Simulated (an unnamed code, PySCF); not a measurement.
CClF2NOSi, SMILES O=C=N[Si](F)(F)Cl.

The structure is a stationary point at B3LYP-D3(BJ)/def2-SVP. One conformer was computed; it need not be the lowest.

Vertical ionisation energy (IE) and electron affinity (EA) in eV. Rows of orbital energies are one-electron estimates. Where ΔSCF, EOM or ADC give a negative EA the extra electron is unbound and the value depends on the basis.

| level | IE | EA |
|---|---|---|
| −ε(HOMO), −ε(LUMO), PBE0/def2-TZVP (PySCF) | 9.65 | 0.23 |
| −ε(HOMO), −ε(LUMO), PBE/def2-TZVP (PySCF) | 8.18 | 1.24 |
| ΔSCF, PBE0/def2-SVPD (unnamed code), final states of multiplicity 2 and 2 | (withheld) | (withheld) |
| ΔSCF, PBE/def2-SVPD (unnamed code), final states of multiplicity 2 and 2 | 11.40 | -0.68 |

Q: Some entries are withheld; supply them. (Estimate from the structure and the level; the computed values follow.)

A: 
- ΔSCF, PBE0/def2-SVPD (unnamed code), final states of multiplicity 2 and 2, IE: 11.89
- ΔSCF, PBE0/def2-SVPD (unnamed code), final states of multiplicity 2 and 2, EA: -0.89

Q: What vertical singlet–triplet gap does ΔSCF give with PBE0/def2-SVPD (unnamed code) and with PBE/def2-SVPD (unnamed code)? (An estimate is asked for; the answer gives what the named calculation found.)

A: 6.65 and 6.46 eV (triplet above singlet where positive).
